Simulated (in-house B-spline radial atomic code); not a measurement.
**Response and correlation of Fm⁶⁴⁺**

Closed shell [Ar] 3d10 4s2 4p6. Computed with an all-electron radial atomic-structure program (B-spline basis): Dirac-Hartree-Fock, relativistic RPA (time-dependent Dirac-Hartree-Fock) for the response and second-order many-body perturbation theory for correlation, no-pair Dirac-Coulomb Hamiltonian, finite nucleus.

Command:
```bash
python run_mb.py task.json out
```
Settings (nuclear radius in fm, box in bohr, cutoff in hartree):
```
basis_form          2
Z                   100
core_configuration  [Ar] 3d10 4s2 4p6
rms_radius          5.88517
mass_number         257
speed_of_light      137.036
box_radius          1.595
lmax                7
intervals           54
virtual_cutoff      250000.0
```

Run time, properties included: 6.9 s on 1 thread of Arm Neoverse V1, with other jobs on the host.

| multipole (bohr³, bohr⁵, bohr⁷) | uncoupled | coupled RPA |
| --- | --- | --- |
| dipole | 0.011223 | ? |
| quadrupole | 0.00047382 | 0.00048922 |
| octupole | 6.2661e-05 | 7.1973e-05 |

Problem. What is the coupled dipole polarisability?

Solution. 0.010402 atomic units, -7 % against the uncoupled value.

Problem. Which subshells carry the dipole polarisability?

Solution. 4p3/2 81.3 %, 4p1/2 15.7 %, 3d5/2 1.3 %.

Problem. What does the dipole shielding factor come to?

Solution. The dipole shielding factor is 0.361, against the exact N/Z = 36/100 = 0.360 of the non-relativistic theorem.

Dipole polarisability at imaginary frequency:

```tsv
u (Eh)	α(iu) (bohr³)
0	0.0104
26.2	0.00373
78.6	0.00115
157	0.000519
262	0.0002623
524	8.787e-05
1050	2.569e-05
2620	4.59e-06
```

Problem. What dispersion coefficients follow for two such ions (the dispersion part alone)?

Solution. C6 = (3/π)∫α(iu)²du = 0.001598 hartree·bohr⁶ and C8 = 0.0005252 hartree·bohr⁸.

Lowest J = 1 odd-parity excitations:

```csv
energy (eV),oscillator strength,leading channel,weight
255.22,0.0348,4p3/2 → d3/2,0.983
383.25,1.34,4p3/2 → d5/2,0.973
766.11,1.7,4p1/2 → d3/2,0.997
1517.3,0.801,4p3/2 → s1/2,1.0
1952.4,0.0727,4p3/2 → d3/2,0.986
1996.9,1.15,4p3/2 → d5/2,0.789
2005,0.00886,4p1/2 → s1/2,0.794
2291.4,0.244,4s1/2 → p1/2,0.994
```

Second-order correlation energy by the highest angular momentum of the excited pair (hartree): s -0.04246, p -0.2733, d -0.8011, f -0.8331, g -0.2621, h -0.1087, i -0.0486, k -0.02432.

Problem. What is the second-order correlation energy at the partial-wave limit?

Solution. The listed waves sum to -2.3937 hartree; extrapolating the increments as (l + 1/2)⁻⁴ gives -2.4434 hartree, -1.85 eV per electron.
